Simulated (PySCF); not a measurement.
Molecule: SMILES C[Si](C)(C)[PH-], [C3H10PSi]-.

Cartesian coordinates in Å; atom numbers follow the order of the lines, from 1:
```xyz
15

C    -0.271    1.464   -0.904
Si    0.270    0.108    0.362
C     0.735   -1.351   -0.816
C    -1.377   -0.455    1.156
P     1.705    0.668    1.876
H    -1.022    1.103   -1.604
H    -0.681    2.328   -0.389
H     0.583    1.807   -1.482
H     0.958   -2.248   -0.244
H    -0.063   -1.590   -1.516
H     1.622   -1.108   -1.394
H    -2.112   -0.740    0.407
H    -1.799    0.341    1.759
H    -1.211   -1.307    1.808
H     2.660    0.988    0.959
```

Total charge -1.

Frames of a GFN2-xTB Langevin trajectory at 300 K; GIAO PBE0/pcSseg-1 shieldings in PySCF 2.14.0 with density-fitted response routines, gas phase, non-relativistic; equivalent atoms averaged within each frame.

Scale: ¹³C (σref 186.93) and ²⁹Si (σref 349.16) and ¹H (σref 31.72) against TMS; ³¹P (σref 318.38) against H3PO4 (reference shieldings calculated alike). The references are static minima.

How do the shifts (ppm) fluctuate along the trajectory?

Results:


```
         time (fs)  C1/C3/C4   Si2      P5  H6/H7/H8/H9/H10/H11/H12/H13/H14    H15
optimised geometry       9.0   0.0  -380.5                            -0.39  -3.26
               250      13.8  -3.7  -369.4                             0.17  -1.91
               425      12.8  -9.7  -347.9                            -0.03  -1.29
               625      12.3   6.7  -305.5                             0.33  -2.40
               800      16.6  -4.1  -338.3                             0.44  -1.79
              1000      16.1   3.3  -391.9                             0.48  -2.72
    mean of frames      14.3  -1.5  -350.6                             0.28  -2.02
standard deviation       1.9   6.5    32.6                             0.21   0.56
```

5 frames give an uncertainty of the mean of about the standard deviation over 2.2 at best, since frames this close in time may not be independent; classical motion lacks zero-point vibration, and the reference would need the same averaging.

Time and hardware: 6 timed runs behind this (PBE0/pcSseg-1 NMR shielding; inputs of 15 atoms) took 13 to 20 s of wall time each (median 13 s), on one thread of Intel Xeon Platinum 8488C (where recorded). Some hosts were shared with other jobs.
